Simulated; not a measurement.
A nudged elastic band was laid between two geometries of CH$_{5}$BS$_{2}$ (9 atoms, charge 0, multiplicity 1).

All numbers below come from an electronic-structure code, RKS BLYP-D4/6-31G*.

| Item | Value |
| --- | --- |
| movable images | 5 |
| climbing image | yes |
| spring | 5.0 eV/Å² |
| optimiser | quadratic models (default) |
| start path | IDPP |
| force threshold | 0.05 eV/Å |
| iteration limit | 60 |
| end points | relaxed |

Image 0:

```xyz
9
Properties=species:S:1:pos:R:3
B -1.282 1.245 0.530
S -0.971 0.154 -0.847
C 0.346 -1.020 -0.212
S 2.029 -0.308 0.037
H -2.108 2.094 0.351
H -0.695 1.113 1.566
H 0.379 -1.857 -0.922
H 0.036 -1.400 0.771
H 2.266 -0.022 -1.275
```

Image 6:

```xyz
9
Properties=species:S:1:pos:R:3
B -1.379 0.715 -0.960
S -0.770 0.799 0.710
C 0.415 -0.645 0.828
S 2.194 -0.177 0.961
H -2.165 1.560 -1.281
H -1.009 -0.146 -1.709
H 0.238 -1.307 -0.029
H 0.186 -1.185 1.757
H 2.289 0.386 -0.276
```

(1) Which bonds break or form, and what moves?

(2) Give the energies along the band, and the barrier.

(3) What is the geometry of the highest image?

(4) What are the harmonic wavenumbers there?

## Answers

(1) No bond is made or broken. The dihedral B1–S2–C3–S4 goes from -71 to 111°.

(2) The run converged. The highest image is number 2 of 0 to 6, 0.047 eV above the first end and 0.057 eV above the last; the last end lies 0.010 eV below the first. A vibrational analysis at the climbing image gives one clearly imaginary mode, 61i cm⁻¹: a first-order saddle point.

```csv
image,path coordinate (Å),energy (eV),dihedral B1–S2–C3–S4 (°)
0,0.00,0.000,-71
1,0.91,0.025,-42
2,1.83,0.047,-10
3,2.72,0.033,25
4,3.61,0.010,55
5,4.51,-0.005,83
6,5.40,-0.010,111
```

(3) 
```xyz
9
Properties=species:S:1:pos:R:3
B -0.994 1.495 0.074
S -1.289 -0.164 -0.489
C 0.178 -1.262 -0.022
S 1.723 -0.519 0.627
H -1.887 2.256 -0.173
H 0.007 1.821 0.637
H 0.387 -1.858 -0.920
H -0.176 -1.939 0.769
H 2.051 0.169 -0.503
```

(4) 61i, 213, 257, 327, 447, 572, 678, 735, 782, 815, 905, 956, 1159, 1176, 1241, 1439, 2574, 2590, 2696, 3022, 3080 cm⁻¹.

The run took 84 s on 1 CPU thread of a shared host.
